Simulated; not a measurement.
Reactions of CH9NSi2 (`C[SiH2]N[SiH3]`).

Isolated molecules relaxed with PBE0-D4/def2-TZVP; ΔE leaves out vibrations. CCSD(T)/CBS adds triple-zeta CCSD(T) − MP2 to the extrapolated MP2 energy (def2 sets, frozen cores). This one scheme is used for every species. Functionals use def2-TZVPP. def2 core potentials past Kr. For Ge, In, Se outer-core shells are correlated without core-valence functions, which leaves a few kJ/mol of doubt a bond. Scalar relativity is left out up to krypton. Each species was taken in one conformer, which may not be the lowest.

```csv
reaction,CCSD(T)/CBS(def2) (kJ/mol)
`C[SiH2]N[SiH3]` + `N[SiH](O)O` → `C[SiH2]N[SiH](O)O` + `N[SiH3]`,2
`C[SiH2]N[SiH3]` + `NCF` → `C[SiH2]NCF` + `N[SiH3]`,?
`C[SiH2]N[SiH3]` + `CN(C)N` → `CN(C)N[SiH3]` + `C[SiH2]N`,26
`C[SiH2]N[SiH3]` + `B[SiH2]O` → `B[SiH2]OC` + `[SiH3]N[SiH3]`,?
`C[SiH2]N[SiH3]` + H₂Se → `[SiH3]N[SiH2][SeH]` + CH₄,?
`C[SiH2]N[SiH3]` + `[F][In]([Cl])[GeH3]` → `C[SiH2]N[SiH2]F` + `[Cl][InH][GeH3]`,-86
`C[SiH2]N[SiH3]` + `CCNCF` → `CCN[SiH3]` + `C[SiH2]NCF`,22
`C[SiH2]N[SiH3]` + `CCC(Cl)Cl` → `[SiH3]N[SiH2]Cl` + `CCC(C)Cl`,-143
`C[SiH2]N[SiH3]` + `[AlH2][SiH2]Cl` → `C[SiH2][SiH]([AlH2])Cl` + `N[SiH3]`,54
`C[SiH2]N[SiH3]` + `F[CH]1[O][GeH2]1` → `[CH3][Ge@H]1[O][C@@H]1F` + `[SiH3]N[SiH3]`,5
```

(1) Fill in the missing values. (Estimate.)

Largest T1 diagnostic: 0.015, for `F[CH]1[O][GeH2]1`.

Answers

(1) Computed: `C[SiH2]N[SiH3]` + `NCF` → `C[SiH2]NCF` + `N[SiH3]`: +15.8 kJ/mol; `C[SiH2]N[SiH3]` + `B[SiH2]O` → `B[SiH2]OC` + `[SiH3]N[SiH3]`: +99.6 kJ/mol; `C[SiH2]N[SiH3]` + H₂Se → `[SiH3]N[SiH2][SeH]` + CH₄: -75.7 kJ/mol.

Wall-clock times of runs on species here (3 to 15 atoms): PBE0-D4/def2-TZVPP single point (27 runs), 0.25 to 13 s each on 2 to 4 threads, plus one NVIDIA H100 GPU for one of the runs; PBE0-D4/def2-TZVP vibrational analysis (21 runs), 1.7 s to 5 min each on 2 to 4 threads. They ran on various AMD EPYC, Arm Neoverse and Intel Xeon processors (where recorded). Some hosts and some GPUs were shared, so the times are rough. The program was a development build.
